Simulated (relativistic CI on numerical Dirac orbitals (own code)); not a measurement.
# Radial parameters of Sg XXXVII

Computed by Dirac-Coulomb-Breit CI, KLI orbitals optimised for each configuration, a model potential for QED, unscaled Slater integrals (own radial code, finite nucleus).

Slater integrals F^k, G^k are unscaled and averaged over j, outside the closed core [Kr] 4d10 4f14; ζ comes from projecting the Hamiltonian with its Breit term on Σ l·s of the shell.

- 5s²5p⁶5d²: F^2(5d,5d) = 181260, F^4(5d,5d) = 125750, ζ(5d) = 93738 cm⁻¹; <r>(5d) = 0.5709, <r^2>(5d) = 0.3667 (bohr units).
- 5s²5p⁶5d5f: ζ(5d) = 93924, F^2(5d,5f) = 173800, F^4(5d,5f) = 119340, G^1(5d,5f) = 213980, G^3(5d,5f) = 138530, G^5(5d,5f) = 101860, ζ(5f) = 16961 cm⁻¹; <r>(5d) = 0.5709, <r^2>(5d) = 0.3668, <r>(5f) = 0.6004, <r^2>(5f) = 0.4089 (bohr units).
- 5s²5p⁵5d³: ζ(5p) = 930240, F^2(5d,5d) = 181330, F^4(5d,5d) = 125800, F^2(5p,5d) = 186570, G^1(5p,5d) = 229700, G^3(5p,5d) = 147180, ζ(5d) = 94045 cm⁻¹; <r>(5p) = 0.5268, <r^2>(5p) = 0.3114, <r>(5d) = 0.5706, <r^2>(5d) = 0.3663 (bohr units).

(1) Give the Racah parameters of the d shell in 5s²5p⁶5d².

Averages of the first 10 configurations, taken without configuration mixing, which lowers the lowest level and can move excited configurations by several eV; other configurations of the list can lie among them:

```json
{"Configuration": "5s²5p⁶5d²", "Parity": "even", "States": "45", "Average energy above the lowest level (eV)": "39.0"}
{"Configuration": "5s²5p⁶5d5f", "Parity": "odd", "States": "140", "Average energy above the lowest level (eV)": "243.4"}
{"Configuration": "5s²5p⁵5d³", "Parity": "odd", "States": "720", "Average energy above the lowest level (eV)": "264.9"}
{"Configuration": "5s²5p⁶5d5g", "Parity": "even", "States": "180", "Average energy above the lowest level (eV)": "427.2"}
{"Configuration": "5s²5p⁶5d6s", "Parity": "even", "States": "20", "Average energy above the lowest level (eV)": "292.9"}
{"Configuration": "5s²5p⁵5d²5f", "Parity": "even", "States": "3780", "Average energy above the lowest level (eV)": "467.5"}
{"Configuration": "5s5p⁶5d³", "Parity": "even", "States": "240", "Average energy above the lowest level (eV)": "486.9"}
{"Configuration": "5s²5p⁶5f6s", "Parity": "odd", "States": "28", "Average energy above the lowest level (eV)": "498.6"}
{"Configuration": "5s²5p⁶5d6p", "Parity": "odd", "States": "60", "Average energy above the lowest level (eV)": "391.2"}
{"Configuration": "5s²5p⁵5d²5g", "Parity": "odd", "States": "4860", "Average energy above the lowest level (eV)": "651.6"}
```

Results:

(1) B = F²/49 − 5F⁴/441 = 2273 cm⁻¹ and C = 35F⁴/441 = 9980 cm⁻¹.

Cost: the calculation behind this took 2.8 s (wall time) on one thread of Arm Neoverse N1. The host was shared, so the time is rough.
